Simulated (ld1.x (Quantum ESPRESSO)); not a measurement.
## Building the TM potential for Tb (LDA (PZ), scalar-relativistic).

| Item | Value |
| --- | --- |
| Element | Tb |
| Generator | ld1.x (Quantum ESPRESSO) 7.5 |
| Type | norm-conserving Troullier–Martins (Kleinman–Bylander form) |
| Functional | LDA (PZ) |
| Relativity | scalar-relativistic |
| Frozen core | [Kr] 4d10 5s2 |
| Valence charge | 17 |
| Reference configuration | 4f9 5p6 5d0 6s2 6p0 |
| Partial waves | 6s (bound): rc 3.00 bohr; 5p (bound): rc 2.65 bohr; 5d (bound, empty): rc 3.25 bohr; 4f (bound): rc 0.80 bohr |
| Local potential | the f channel |
| Core correction | none |

All-electron outer shells of the reference configuration (LDA (PZ), scalar-relativistic, ld1.x):

```tsv
shell	level (eV)	outermost node (bohr)	outermost maximum (bohr)
4d	-146.78	0.26	0.55
5s	-47.62	0.64	1.18
5p	-24.94	0.69	1.35
6s	-3.86	1.60	3.45
4f	-3.24	–	0.56
5d	-1.47	0.78	2.14
6p	-1.22	1.96	4.83
```

**Question.** Does the generator finish with these settings?

**Answer.** Yes, a potential is produced.

**Question.** Does the potential have ghost states?

**Answer.** Ghost states, extra bound levels that the all-electron valence spectrum of the same l lacks: s at -1575.9 eV, p at -775.6 eV, s at -448.5 eV, d at -366.0 eV, s at -29.4 eV. A true bound ghost makes a file unfit for plane-wave use.

Its largest configuration-test error is +299 meV (4f8 5p6 5d0 6s0 6p0). 5 of 9 tests not solved or not reliable. Not counted: 4f7 5p6 5d0 6s0 6p0 (solver errors, printed error -2372 eV); 4f9 5p5 5d0 6s2 6p0 (solver errors, printed error -12.2 eV); 4f9 5p6 5d0 6s2 6p0 (spin-polarised) (solver errors, printed error +11.7 eV); 2 more.

The calculation behind this took 5.7 s (wall time) on one thread (processor not recorded).
